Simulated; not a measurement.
Computed with an electronic-structure code on PBE0-D4/def2-TZVP structures; ΔE is electronic, products minus reactants. CCSD(T)/CBS adds triple-zeta CCSD(T) − MP2 to the extrapolated MP2 energy (def2 sets, frozen cores). Functionals use def2-TZVPP. def2 core potentials past Kr. For Br, Sn outer-core shells are correlated without core-valence functions, which leaves a few kJ/mol of doubt a bond. Scalar relativity is left out up to krypton. One conformer a species, not always the lowest.

`[Br][Sn][Br]` + `[CH3][SnH]([OH])[OH]` → `[CH3][Sn][Br]` + `[OH][SnH]([OH])[Br]`  (redistribution)

`[Br][Sn][Br]`:

Z-matrix (Å, degrees):
```
Sn
Br 1 2.519
Br 1 2.519 2 99.3
```

`[CH3][SnH]([OH])[OH]`:

Cartesian coordinates in Å:
```
C 0.421 0.153 1.527
Sn -0.519 0.212 -0.373
O -0.977 -1.589 -1.019
O 0.890 0.902 -1.560
H 0.484 1.158 1.944
H 1.428 -0.245 1.404
H -0.146 -0.486 2.204
H -1.974 1.075 -0.577
H -0.219 -2.174 -1.075
H 0.612 0.993 -2.474
```

`[CH3][Sn][Br]`:

Cartesian coordinates in Å:
```
C 0.539 -0.440 -0.160
Sn -1.608 -0.168 -0.403
Br -1.664 2.014 0.889
H 0.784 -0.456 0.906
H 1.062 0.412 -0.605
H 0.888 -1.363 -0.627
```

`[OH][SnH]([OH])[Br]`:

Z-matrix (Å, degrees):
```
Sn
O 1 1.942
Br 1 2.474 2 109.9
O 1 1.949 2 107.2 3 -113.8
H 1 1.690 2 107.7 3 123.3
H 2 0.961 1 113.2 3 69.5
H 4 0.961 1 112.4 2 120.2
```

Problem. Is it downhill or uphill in electronic energy at CCSD(T)/CBS, and by how much? (Best estimate.)

Solution. The calculation gave: Uphill: ΔE = +56.2 kJ/mol.

Problem. What do these levels give: revPBE-D4, BLYP-D4, r2SCAN-D4, BHLYP-D4, B2PLYP, r2SCANh, CAM-B3LYP, HF/def2-SVP, MP2/def2-SVP, HF/def2-QZVPP, SCS-MP2/def2-QZVPP, CCSD/CBS(def2)? (Estimate.)

Solution. The program gave: revPBE-D4 59.2, BLYP-D4 63.4, r2SCAN-D4 57.3, BHLYP-D4 57.5, B2PLYP 59.2, r2SCANh 56.7, CAM-B3LYP 58.1, HF/def2-SVP 52.2, MP2/def2-SVP 52.2, HF/def2-QZVPP 49.4, SCS-MP2/def2-QZVPP 56.8, CCSD/CBS(def2) 55.5 kJ/mol.

Largest T1 diagnostic among the species: 0.013.

In def2-TZVPP, CCSD(T) changes the Hartree–Fock value by +4.0 kJ/mol (the triples alone add +0.6 kJ/mol) and MP2 changes it by +7.5 kJ/mol. At CCSD(T), def2-SVP lies −3.8 kJ/mol from the extrapolated value and def2-TZVPP −2.5 kJ/mol.

Wall times of runs on species here (3 to 10 atoms): revPBE-D4/def2-TZVPP single point (4 runs), 1.1 to 2.1 s each on 2 to 4 threads; PBE0-D4/def2-TZVPP single point (4 runs), 1.6 to 3.7 s each on 2 to 4 threads; MP2/def2-QZVPP single point (4 runs), 7.5 to 15 s each on 2 to 4 threads, plus one NVIDIA H100 GPU for one of the runs; PBE0-D4/def2-TZVP vibrational analysis (4 runs), 14 s to 1.7 min each on 2 to 4 threads, plus one NVIDIA H100 GPU for one of the runs. They ran on AMD EPYC 7R13 or Arm Neoverse V1 (where recorded). Some hosts and some GPUs were shared, and the program was a development build.
